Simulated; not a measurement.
C$_{3}$H$_{7}$BSi, SMILES `B[SiH]1CC1=C`, relaxed with RKS PBE0-D4/def2-TZVP from a PBE-D4/def2-SVP geometry. The force threshold is 0.005 eV/Å; the program also tests the step.

Charge 0, multiplicity 1.

Start:

```xyz
12

B    -0.939   -0.123    2.132
Si   -1.102   -0.314    0.194
C    -0.263    1.063   -0.905
C     0.561   -0.133   -0.709
C     1.743   -0.674   -1.016
H    -1.590   -0.763    2.937
H    -0.106    0.669    2.534
H    -2.102   -1.134   -0.563
H    -0.732    1.215   -1.896
H     0.026    2.002   -0.397
H     2.465   -0.136   -1.659
H     2.037   -1.671   -0.652
```

```csv
step,energy (eV),largest force (eV/Å),largest move (Å)
1,-11769.4752,0.649,0.000
2,-11769.5351,0.398,0.032
3,-11769.5439,0.159,0.023
4,-11769.5451,0.123,0.013
5,-11769.5457,0.085,0.038
6,-11769.5458,0.116,0.054
7,-11769.5477,0.030,0.034
8,-11769.5478,0.014,0.003
9,-11769.5478,0.005,0.002
```

End:

```xyz
12

B    -0.939   -0.115    2.121
Si   -1.082   -0.311    0.176
C    -0.263    1.043   -0.893
C     0.550   -0.165   -0.699
C     1.729   -0.661   -1.017
H    -1.581   -0.744    2.908
H    -0.128    0.661    2.530
H    -2.111   -1.116   -0.524
H    -0.698    1.193   -1.879
H     0.051    1.963   -0.404
H     2.431   -0.102   -1.633
H     2.041   -1.646   -0.686
```

Hardware: 4 threads of an Arm Neoverse V2 on a shared host. Wall time 25 s, peak host memory 0.51 GiB.
